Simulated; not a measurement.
The protactinium ion Pa59+, configuration [Ar] 3d10 4s2 4p2 (the NIST ground configuration). Calculated with a radial shooting solver on a logarithmic mesh with Libxc functionals: non-relativistic Kohn-Sham, LDA (Slater exchange, Perdew-Wang correlation), spin-unpolarised, spherical densities, point nucleus; relativity is left out, which matters for an element this heavy.

Unscreened Slater integrals over Kohn-Sham orbitals (eV). Empty in this configuration: 4d.

F0(4p,4p): 76.490
F2(4p,4p): 39.721
F0(4p,4s): 75.744
G1(4p,4s): 50.502
F0(4p,3d): 96.974
F2(4p,3d): 28.234
G1(4p,3d): 9.1074
G3(4p,3d): 9.2489
F0(4p,3p): 94.465
F2(4p,3p): 30.924
G0(4p,3p): 8.2490
G2(4p,3p): 10.012
F0(4p,4d): 78.188
F2(4p,4d): 39.690
G1(4p,4d): 47.194
G3(4p,4d): 30.819
F0(4s,4s): 75.088
F0(4s,3d): 95.003
G2(4s,3d): 8.5331
F0(4s,3p): 92.662
G1(4s,3p): 9.6571
F0(4s,4d): 77.370
G2(4s,4d): 35.558
F0(3d,3d): 177.36
F2(3d,3d): 91.725
F4(3d,3d): 59.339
F0(3d,3p): 161.57
F2(3d,3p): 77.102
G1(3d,3p): 79.812
G3(3d,3p): 53.985
F0(3d,4d): 102.02
F2(3d,4d): 31.876
F4(3d,4d): 16.324
G0(3d,4d): 9.8592
G2(3d,4d): 12.919
G4(3d,4d): 10.319
F0(3p,3p): 152.32
F2(3p,3p): 76.837
F0(3p,4d): 98.389
F2(3p,4d): 32.747
G1(3p,4d): 8.8055
G3(3p,4d): 8.8383
F0(4d,4d): 80.405
F2(4d,4d): 40.909
F4(4d,4d): 27.984

Derived for the open shells (J is the average intra-shell exchange parameter used in DFT+U). 4p: J = F2/5 = 7.944 eV.

Cost: the calculation behind this took 0.07 s on one thread (processor not recorded).
